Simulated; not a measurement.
The first iterations of a band of C₃H₇SbTe (12 atoms, charge 0, multiplicity 1).

Computed with RKS LDA/def2-SVP.

* movable images: 5
* climbing image: yes
* spring: 5.0 eV/Å²
* optimiser: quadratic models (default)
* start path: through a guess of the saddle point
* force threshold: 0.03 eV/Å
* iteration limit: 60
* end points: relaxed

First end point:

```xyz
12
Properties=species:S:1:pos:R:3
C -1.739 0.899 0.257
Sb 0.283 1.685 0.250
C 1.187 -0.277 0.662
C 0.946 -1.035 -0.620
Te 1.008 0.517 -2.180
H -2.103 0.837 1.305
H -2.398 1.582 -0.316
H -1.759 -0.106 -0.212
H 2.268 -0.073 0.822
H 0.779 -0.774 1.571
H 1.680 -1.839 -0.841
H -0.074 -1.472 -0.663
```

Last end point:

```xyz
12
Properties=species:S:1:pos:R:3
C -1.745 0.911 0.157
Sb 0.270 1.705 0.032
C 1.194 -0.183 0.681
C 0.950 -1.098 -0.494
Te 0.988 0.246 -2.238
H -1.761 -0.141 -0.195
H -2.094 0.965 1.210
H -2.417 1.519 -0.481
H 2.274 0.047 0.807
H 0.795 -0.564 1.648
H 1.690 -1.917 -0.619
H -0.066 -1.545 -0.473
```

| iteration | highest image above the first end (eV) | largest band force component (eV/Å) |
| --- | --- | --- |
| 1 | 62.826 | 222.427 |
| 2 | 38.012 | 140.108 |
| 3 | 17.768 | 57.520 |
| 4 | 9.179 | 23.377 |
| 5 | 4.818 | 8.122 |

Problem. Does the band converge within its limit, and where does its top end?

Solution. The forces met the threshold. It ended after 15 iterations with the highest image 0.040 eV above the first end. The profile has 2 maxima (images 2, 5) with wells between them (image 3): this band takes more than one step, which may be the mechanism or a detour left from its start path. A vibrational analysis at the climbing image gives one clearly imaginary mode, 140i cm⁻¹: a first-order saddle point.

Run time: 99 s on 2 threads of AMD EPYC 9R14 (Zen 4), on a shared host, peak memory 0.21 GiB.
